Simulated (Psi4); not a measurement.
The aim was a calculation of Cl₂Sn, charge -1, doublet, geometry from GFN2-xTB (such geometries of metal compounds can be far from the true shape) (a state made from the parent by changing its charge; the spin is typed, not shown lowest) (all electrons, no relativity) (a gas-phase anion, which may not be bound at this level) with M06/STO-3G in Psi4 1.11.

Psi4 was given this input:
```
memory 2 GB

molecule {
-1 2
Sn    0.02034024   -0.01936336    1.20777391
Cl    2.32872124    2.94595167   -1.76908629
Cl   -2.38854545   -2.88900062   -1.78318992
}

set basis sto-3g
set reference uks
set scf_type pk

energy('m06')
print_variables()
```

What the program printed (banner, timings and long lists left out):

```
   @UKS iter  96: -6871.73895928926322    2.51094e-04   2.96079e-03 ADIIS/DIIS
   @UKS iter  97: -6872.72358667074059   -9.84627e-01   1.46638e-02 ADIIS/DIIS
   @UKS iter  98: -6873.22299125954851   -4.99405e-01   1.08113e-02 ADIIS/DIIS
    Occupation by irrep:
             Ap   App
Warning! Irrep has more beta than alpha electrons in symmetry 1 orbitals.
Warning! Irrep has more beta than alpha electrons in symmetry 1 orbitals.
    DOCC [    30,   11 ]
    SOCC [     2,    1 ]
    NA   [    32,   11 ]
    NB   [    30,   12 ]

   @UKS iter  99: -6873.24118122043365   -1.81900e-02   9.98994e-03 ADIIS/DIIS
   @UKS iter 100: -6873.41576413780967   -1.74583e-01   1.16150e-02 ADIIS/DIIS

PsiException: Could not converge SCF iterations in 100 iterations.

  Failed to converge.

Traceback (most recent call last):
  File "psi4", line 375, in <module>
  File "<string>", line 25, in <module>
  File "site-packages/psi4/driver/driver.py", line 533, in energy
  File "site-packages/psi4/driver/procrouting/proc.py", line 2760, in run_scf
  File "site-packages/psi4/driver/procrouting/proc.py", line 2047, in scf_helper
  File "site-packages/psi4/driver/procrouting/scf_proc/scf_iterator.py", line 93, in scf_compute_energy
  File "site-packages/psi4/driver/procrouting/scf_proc/scf_iterator.py", line 86, in scf_compute_energy
  File "site-packages/psi4/driver/procrouting/scf_proc/scf_iterator.py", line 609, in scf_iterate

psi4.driver.p4util.exceptions.SCFConvergenceError: Could not converge SCF iterations in 100 iterations.

Printing out the relevant lines from the Psithon --> Python processed input file:
    """)
    core.IO.set_default_namespace("")
    core.set_global_option("BASIS", "sto-3g")
    core.set_global_option("REFERENCE", "uks")
    core.set_global_option("SCF_TYPE", "pk")
--> energy('m06')
    print_variables()

!-------------------------------------------------------!
!                                                       !
!  Could not converge SCF iterations in 100 iterations. !
!                                                       !
!-------------------------------------------------------!
```

Problem. Why isn't this the intended calculation, and what should change?

Solution. Coordinates in bohr were typed where the program reads ångström. The run doesn't converge: `Could not converge SCF iterations in 100 iterations.`. Mend: convert the coordinates to ångström or declare the unit.
```diff
 -1 2
-Sn    0.02034024   -0.01936336    1.20777391
-Cl    2.32872124    2.94595167   -1.76908629
-Cl   -2.38854545   -2.88900062   -1.78318992
+  Sn    0.01076359   -0.01024665    0.63912643
+  Cl    1.23230621    1.55893049   -0.93616015
+  Cl   -1.26396382   -1.52879329   -0.94362347
 }
```
The mended run converges to -6875.62913 Eh.
